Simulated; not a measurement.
Sr+, 37 electrons, occupied as [Kr] 5s1 (the NIST ground configuration). Method: Dirac Kohn-Sham, PBE, spin-unpolarised, spherical densities, point nucleus; computed with a radial shooting solver on a logarithmic mesh with Libxc functionals.

Radial electron density D(r) = 4 pi r^2 rho(r):

```
   r/bohr * D(r) (the largest magnitude, 57.5, reaches the edge; | marks zero)
 0.004887 |        *
 0.005644 |          *
 0.006518 |             *
 0.007527 |                *
 0.008693 |                   *
  0.01004 |                       *
  0.01169 |                           *
   0.0135 |                               *
  0.01559 |                                    *
    0.018 |                                       *
  0.02079 |                                          *
  0.02401 |                                            *
  0.02795 |                                             *
  0.03228 |                                            *
  0.03728 |                                          *
  0.04306 |                                        *
  0.04973 |                                      *
  0.05789 |                                     *
  0.06686 |                                       *
  0.07721 |                                          *
  0.08917 |                                               *
    0.103 |                                                    *
   0.1189 |                                                      *
   0.1385 |                                                     *
   0.1599 |                                               *
   0.1847 |                                        *
   0.2133 |                                  *
   0.2463 |                               *
   0.2844 |                                *
   0.3311 |                                    *
   0.3824 |                                       *
   0.4417 |                                     *
   0.5101 |                                *
   0.5891 |                        *
   0.6858 |                *
    0.792 |          *
   0.9146 |       *
    1.056 |      *
     1.22 |      *
    1.409 |     *
     1.64 |    *
    1.894 |  *
    2.188 | *
    2.526 |*
    2.918 |*
     3.37 *
    3.923 *
     4.53 *
    5.232 *
    6.042 *
    6.978 *
    8.059 *
    9.382 *
    10.84 *
```

D(r) has 3 maxima, at r = 0.0275, 0.122, 0.398 bohr, and minima at 0.0565, 0.252 bohr, inside which lie 2.08, 11.03 electrons.

Run time: the calculation behind this took 0.12 s on one thread (processor not recorded).
